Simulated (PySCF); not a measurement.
## Electron correlation in Po⁴⁹⁺ (polonium, charge +49)

[Ar] 3d10 4s2 4p5, 2P determinant. Computed with PySCF 2.14 in an even-tempered Gaussian basis (18 s from 6.1 bohr⁻², ratio 2.5; 14 p from 8 bohr⁻², ratio 2.5; 8 d from 14 bohr⁻², ratio 2.5; 4 f from 42 bohr⁻², ratio 2.7; 4 g from 62 bohr⁻², ratio 2.7), with scalar relativity by spin-free X2C-1e. Frozen: [Ne]; 25 electrons correlated; the 32 highest virtual orbitals of each spin left out.

```csv
level,correlation energy (mhartree)
CCSD,-1239.9
(T),-2.44
CCSD(T),-1242.3
```

Diagnostics: T1 = 0.00053, D1 = 0.0035, largest double amplitude 0.021.

Task: Is a single reference adequate?

Result: Yes, within this model without spin-orbit coupling: T1 lies below 0.03 and no double amplitude reaches 0.07.

At this charge the one-electron X2C treatment keeps the bare 1/r₁₂, with no two-electron picture change or Breit term. The effect here is smaller than on the frozen 1s shell; and a scalar Hamiltonian misses the large spin-orbit splitting of the p shells.

Time and hardware: the PySCF run behind this took 5 min (wall time) on 2 threads of Intel Xeon Platinum 8488C. The host was shared with other jobs, which can slow a run. Work shared with other runs, such as the integrals, isn't counted.
